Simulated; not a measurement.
Neutral rhenium, configuration [Xe] 4f14 5d5 6s2.

All-electron calculation, Dirac Kohn-Sham, PBE, spin-unpolarised, spherical densities, finite nucleus; open shells fill j = l - 1/2 first; Fermi nuclear charge, rms radius 5.3698 fm. Program: a radial shooting solver on a logarithmic mesh with Libxc functionals.

Energy parts (eV):
| part | energy |
|---|---|
| total | -454838.87 |
| kinetic | 514094.37 |
| electron-nucleus | -1137695.86 |
| Hartree | 177821.02 |
| exchange-correlation | -9058.41 |

Orbitals (lengths in bohr, moments of r in powers of bohr; <r^-3> diverges for s and p1/2; r(max) is where P^2 peaks):
orbital  occ.  eigenvalue (eV)      <r>  <r^-3>   <1/r>   r(max)
1s1/2       2        -71531.63  0.01804       -   88.71  0.01124
2s1/2       2        -12393.69  0.07559       -   21.63  0.06473
2p1/2       2        -11861.51  0.06246       -   21.60  0.04802
2p3/2       4        -10421.90  0.07054   17100   18.04  0.05496
3s1/2       2        -2868.796   0.1969       -   7.942   0.1822
3p1/2       2        -2630.647   0.1870       -   7.858   0.1705
3p3/2       4        -2318.017   0.2019    3891   6.936   0.1847
3d3/2       4        -1917.138   0.1765   674.2   6.831   0.1445
3d5/2       6        -1849.274   0.1811   570.6   6.614   0.1485
4s1/2       2        -598.2313   0.4405       -   3.342   0.4131
4p1/2       2        -498.7619   0.4450       -   3.232   0.4125
4p3/2       4        -425.8318   0.4784   908.6   2.911   0.4423
4d3/2       4        -262.3263   0.4934   138.6   2.699   0.4382
4d5/2       6        -248.8506   0.5048   114.8   2.622   0.4475
5s1/2       2         -84.5799    1.037       -   1.305   0.9388
5p1/2       2         -54.5395    1.138       -   1.175    1.004
5p3/2       4         -43.5914    1.242   133.6   1.060    1.087
4f5/2       6         -43.1096   0.5763   21.56   2.180   0.4144
4f7/2       8         -40.5986   0.5851   20.53   2.148   0.4193
6s1/2       2          -5.8613    3.088       -  0.4118    2.573
5d3/2       4          -5.6761    1.896   9.338  0.7022    1.399
5d5/2       1          -4.8083    1.990   7.324  0.6704    1.446
6p1/2       0          -1.6706    4.374       -  0.2913    3.366
6p3/2       0          -1.1664    4.972   5.804  0.2552    3.797

The highest occupied level is 5d5/2 at -4.808 eV. Summed over all electrons, <r^2> = 68.06 bohr^2, which gives a Langevin (diamagnetic) susceptibility term of -53.9 x 10^-6 cm^3/mol. For comparison, the ionisation energy in NIST's Atomic Spectra Database is 7.834 eV (measured). In exact Kohn-Sham theory the highest level is minus the ionisation energy, but local and semilocal functionals leave it too shallow, through self-interaction and a potential that decays too fast; potentials with the right tail come closer. The density falls to 0.001 e/bohr^3 at r = 4.70 bohr.

Beside tabulated values, note that spin-unpolarised runs miss the spin-polarisation part of the exchange energy of open shells.

Cost: the run behind this took 0.26 s on one thread (processor not recorded).
